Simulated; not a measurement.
Reactions of AlFH4SSi (`[F][AlH][S][SiH3]`).

Isolated molecules relaxed with PBE0-D4/def2-TZVP; ΔE leaves out vibrations. CCSD(T)/CBS adds triple-zeta CCSD(T) − MP2 to the extrapolated MP2 energy (def2 sets, frozen cores). This one scheme is used for every species. One conformer a species, not always the lowest.

| reaction | CCSD(T)/CBS(def2) (kcal/mol) |
| --- | --- |
| `[F][AlH][S][SiH3]` + `BNC` → `BN(C)[SiH3]` + `[F][AlH][SH]` | ? |
| `[F][AlH][S][SiH3]` + `C[SiH3]` → `[SiH3][AlH][S][SiH3]` + `CF` | 65.3 |
| `[F][AlH][S][SiH3]` + `CCSSC` → `[CH3][Al]([F])[S][SiH3]` + `CCSS` | -11.2 |
| `[F][AlH][S][SiH3]` + `N=CCl` → `N=[C](Cl)[AlH][F]` + `[SiH3]S` | ? |
| `[F][AlH][S][SiH3]` + `C[SiH3]` → `[F][AlH][CH2][SiH3]` + `[SiH3]S` | 26.0 |
| `[F][AlH][S][SiH3]` + `N=C(F)F` → `FC(F)=N[SiH3]` + `[F][AlH][SH]` | 2.8 |
| `[F][AlH][S][SiH3]` + `BC(=C)[SiH2]C` → `B[C](=C)[AlH][F]` + `C[SiH2]S[SiH3]` | ? |
| `[F][AlH][S][SiH3]` + `C[NH][AlH][OH]` → `[AlH2][S][SiH3]` + `C[NH][Al]([OH])[F]` | 0.1 |
| `[F][AlH][S][SiH3]` + `C=C=C(N)F` → `C=C=C(F)N[SiH3]` + `[F][AlH][SH]` | 2.4 |
| `[F][AlH][S][SiH3]` + H–F → `[F][AlH][F]` + `[SiH3]S` | -15.2 |

(1) Fill in the missing values. (Estimate.)

Largest T1 diagnostic: 0.014, for `N=[C](Cl)[AlH][F]`.

## Answers

(1) The program gave: `[F][AlH][S][SiH3]` + `BNC` → `BN(C)[SiH3]` + `[F][AlH][SH]`: +6.0 kcal/mol; `[F][AlH][S][SiH3]` + `N=CCl` → `N=[C](Cl)[AlH][F]` + `[SiH3]S`: +25.2 kcal/mol; `[F][AlH][S][SiH3]` + `BC(=C)[SiH2]C` → `B[C](=C)[AlH][F]` + `C[SiH2]S[SiH3]`: +11.9 kcal/mol.

Wall times of runs on species here (2 to 14 atoms): PBE0-D4/def2-TZVP relaxation (26 runs), 0.76 to 99 s each; PBE0-D4/def2-TZVP vibrational analysis (23 runs), 1.2 s to 5.9 min each. They ran on 2 to 4 threads of various AMD EPYC, Arm Neoverse and Intel Xeon processors (where recorded). Some hosts were shared, so the times are rough. The program was a development build.
